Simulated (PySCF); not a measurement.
A geometry optimisation, step by step.

Compound: C2H5N3Si.
SMILES with atom numbers: `[SiH3:1][n:2]1[cH:3][n:4][n:5][cH:6]1` (hydrogens: H7, H8, H9 on Si1; H10 on C3; H11 on C6)

Computed by this run: PySCF 2.14.0, PBE0-D3(BJ)/def2-SVP geometry optimisation, gas phase; density fitting, grid level 1; the optimiser is geomeTRIC in internal coordinates, started from a GFN2-xTB structure with every atom displaced at random (about 0.01 Å). The frame can shift and turn from step to step; on so coarse a grid that alone can change the energy by a few meV, and forces under 0.02 eV/Å are noise.

Step 0: E = -14484.1868 eV, largest atomic force 2.303 eV/Å
```
atom  x, y, z in Å  |  force x, y, z in eV/Å
Si1    -1.616    0.114   -0.045   -0.809   0.684  -0.023
N2      0.106   -0.008    0.011    1.450   0.157   0.041
C3      1.046    0.880   -0.419    2.117  -0.802   0.425
N4      2.291    0.421   -0.234   -2.175   0.293  -0.260
N5      2.135   -0.811    0.313    0.855  -0.049   0.147
C6      0.873   -1.041    0.459   -0.180  -0.627   0.181
H7     -1.897    1.565    0.083   -0.166   0.062  -0.018
H8     -2.048   -0.397   -1.343   -0.395  -0.242  -0.408
H9     -2.124   -0.638    1.102   -0.266  -0.313   0.283
H10     0.824    1.833   -0.824   -0.346   1.090  -0.483
H11     0.448   -1.943    0.882   -0.084  -0.253   0.114
```

Step 1: E = -14484.2946 eV, largest atomic force 0.685 eV/Å
```
atom  x, y, z in Å  |  force x, y, z in eV/Å
Si1    -1.600    0.257    0.175    0.040  -0.095  -0.068
N2      0.172    0.033    0.131   -0.049   0.125   0.182
C3      1.096    0.835   -0.500   -0.200  -0.345  -0.558
N4      2.222    0.199   -0.672    0.149   0.355   0.500
N5      2.107   -1.014   -0.069   -0.186  -0.139  -0.112
C6      0.888   -1.112    0.389    0.073   0.098  -0.195
H7     -1.860    1.713    0.303    0.019   0.043   0.056
H8     -2.194   -0.259   -1.092    0.029   0.028   0.027
H9     -2.121   -0.530    1.322    0.022   0.031   0.072
H10     0.857    1.832   -0.880    0.082  -0.105   0.073
H11     0.469   -1.977    0.902    0.021   0.005   0.023
```

Step 2: E = -14484.2744 eV, largest atomic force 0.979 eV/Å
```
atom  x, y, z in Å  |  force x, y, z in eV/Å
Si1    -1.608    0.255    0.181   -0.005  -0.002  -0.043
N2      0.159    0.030    0.098    0.033  -0.341  -0.689
C3      1.091    0.805   -0.553    0.135   0.682   0.689
N4      2.269    0.252   -0.540   -0.288  -0.302  -0.864
N5      2.115   -1.003   -0.039   -0.003   0.080   0.579
C6      0.875   -1.116    0.347    0.089  -0.148   0.262
H7     -1.850    1.716    0.315    0.003  -0.004   0.025
H8     -2.237   -0.264   -1.065   -0.012   0.011   0.006
H9     -2.091   -0.514    1.358    0.030   0.026   0.019
H10     0.868    1.801   -0.935    0.024   0.039   0.056
H11     0.447   -1.987    0.843   -0.006  -0.039  -0.041
```

Step 3: E = -14484.3291 eV, largest atomic force 0.289 eV/Å
```
atom  x, y, z in Å  |  force x, y, z in eV/Å
Si1    -1.607    0.252    0.170    0.009   0.020   0.027
N2      0.159    0.024    0.089   -0.046  -0.121  -0.258
C3      1.090    0.818   -0.539   -0.013   0.061   0.125
N4      2.249    0.228   -0.601    0.011  -0.006   0.024
N5      2.115   -0.999   -0.025   -0.037  -0.058  -0.058
C6      0.877   -1.118    0.360    0.087   0.098   0.150
H7     -1.844    1.712    0.313   -0.004  -0.004   0.014
H8     -2.240   -0.261   -1.076   -0.002   0.005   0.003
H9     -2.087   -0.517    1.349    0.005   0.016   0.011
H10     0.872    1.822   -0.901   -0.006  -0.005  -0.023
H11     0.453   -1.984    0.869   -0.005  -0.007  -0.017
```

Step 4: E = -14484.3310 eV, largest atomic force 0.145 eV/Å
```
atom  x, y, z in Å  |  force x, y, z in eV/Å
Si1    -1.610    0.249    0.166    0.017   0.038   0.057
N2      0.157    0.020    0.075    0.035  -0.039  -0.026
C3      1.094    0.820   -0.534   -0.013  -0.012  -0.018
N4      2.251    0.226   -0.599    0.011   0.018  -0.029
N5      2.113   -1.005   -0.034    0.009   0.081   0.120
C6      0.879   -1.113    0.366   -0.044  -0.073  -0.069
H7     -1.844    1.710    0.313   -0.004   0.001   0.004
H8     -2.254   -0.263   -1.075    0.006   0.001   0.001
H9     -2.080   -0.516    1.351    0.000   0.005   0.004
H10     0.878    1.826   -0.895   -0.003  -0.007  -0.019
H11     0.454   -1.978    0.876   -0.012  -0.012  -0.025
```

Step 5: E = -14484.3352 eV, largest atomic force 0.084 eV/Å
```
atom  x, y, z in Å  |  force x, y, z in eV/Å
Si1    -1.610    0.250    0.165    0.010   0.036   0.063
N2      0.154    0.012    0.060   -0.029  -0.045  -0.065
C3      1.092    0.817   -0.540    0.006  -0.025   0.018
N4      2.255    0.233   -0.584    0.025   0.009   0.010
N5      2.119   -0.996   -0.012    0.030   0.037   0.017
C6      0.878   -1.117    0.362   -0.026  -0.001  -0.005
H7     -1.836    1.711    0.318   -0.001   0.001  -0.004
H8     -2.268   -0.257   -1.069    0.001  -0.002  -0.002
H9     -2.071   -0.511    1.357   -0.004  -0.003  -0.002
H10     0.873    1.819   -0.909   -0.006  -0.005  -0.016
H11     0.451   -1.986    0.862   -0.005  -0.002  -0.011
```

Step 6: E = -14484.3387 eV, largest atomic force 0.104 eV/Å
```
atom  x, y, z in Å  |  force x, y, z in eV/Å
Si1    -1.612    0.251    0.166   -0.003   0.029   0.043
N2      0.146   -0.007    0.021    0.046  -0.048  -0.067
C3      1.091    0.810   -0.550    0.013   0.100  -0.027
N4      2.266    0.249   -0.551   -0.054  -0.005   0.062
N5      2.131   -0.977    0.027    0.004  -0.034  -0.056
C6      0.879   -1.121    0.352   -0.006  -0.025   0.075
H7     -1.820    1.714    0.329    0.005  -0.001  -0.015
H8     -2.305   -0.246   -1.054   -0.004  -0.006  -0.001
H9     -2.055   -0.502    1.369   -0.003  -0.013  -0.012
H10     0.868    1.804   -0.936   -0.006   0.003  -0.010
H11     0.448   -1.997    0.836    0.006   0.001   0.007
```

Step 7: E = -14484.3383 eV, largest atomic force 0.164 eV/Å
```
atom  x, y, z in Å  |  force x, y, z in eV/Å
Si1    -1.610    0.252    0.165   -0.010  -0.011   0.029
N2      0.144   -0.022    0.003   -0.155   0.026  -0.002
C3      1.084    0.811   -0.555    0.048  -0.132   0.084
N4      2.264    0.260   -0.533    0.067  -0.028  -0.028
N5      2.135   -0.969    0.040    0.068   0.026  -0.026
C6      0.881   -1.129    0.351   -0.003   0.129  -0.043
H7     -1.801    1.717    0.329    0.004   0.001  -0.013
H8     -2.318   -0.239   -1.048   -0.009  -0.003   0.000
H9     -2.048   -0.497    1.373   -0.009  -0.011  -0.008
H10     0.854    1.801   -0.948   -0.003  -0.007   0.006
H11     0.453   -2.009    0.831    0.001   0.010   0.001
```

Step 8: E = -14484.3395 eV, largest atomic force under 0.02 eV/Å
```
atom  x, y, z in Å  |  force x, y, z in eV/Å
Si1    -1.612    0.251    0.167   -0.001   0.005   0.014
N2      0.144   -0.014    0.009   -0.004  -0.010  -0.009
C3      1.089    0.810   -0.553    0.014  -0.004   0.007
N4      2.266    0.255   -0.541    0.004   0.001   0.002
N5      2.134   -0.973    0.034    0.003   0.011  -0.015
C6      0.880   -1.123    0.351   -0.013   0.006   0.011
H7     -1.810    1.715    0.328    0.002   0.000  -0.007
H8     -2.315   -0.244   -1.048   -0.003  -0.002   0.001
H9     -2.051   -0.503    1.371   -0.001  -0.006  -0.005
H10     0.862    1.802   -0.943   -0.001  -0.002   0.000
H11     0.451   -2.001    0.834    0.001   0.001   0.002
```

Step 9: E = -14484.3396 eV, largest atomic force under 0.02 eV/Å
```
atom  x, y, z in Å  |  force x, y, z in eV/Å
Si1    -1.612    0.250    0.168    0.000   0.004   0.004
N2      0.144   -0.014    0.008    0.001   0.000  -0.001
C3      1.089    0.811   -0.553   -0.007   0.012  -0.003
N4      2.266    0.256   -0.541   -0.009  -0.011   0.007
N5      2.134   -0.972    0.033    0.012  -0.011   0.003
C6      0.881   -1.123    0.351    0.004   0.010  -0.005
H7     -1.810    1.715    0.327    0.000   0.000  -0.003
H8     -2.316   -0.245   -1.047   -0.001  -0.002   0.001
H9     -2.051   -0.504    1.371    0.000  -0.003  -0.002
H10     0.861    1.803   -0.943   -0.002   0.000   0.000
H11     0.452   -2.000    0.835    0.002   0.001   0.000
```

Problem. Summarise the path.

Solution. The energy falls by 0.1527 eV from step 0 to step 9; nine tenths of that is first reached at step 3. It rises by more than 0.2 meV at steps 2 and 7. The largest force goes from 2.303 to under 0.02 eV/Å. Among the bonds Si1–N2 changes most, from 1.727 to 1.783 Å; the atoms move by 0.048 Å rms after alignment.

The cost below is that of the whole optimisation. Hardware: one thread of an Arm Neoverse V1, no GPU, shared host. Cost: 52 s, 0.46 GiB resident at most.
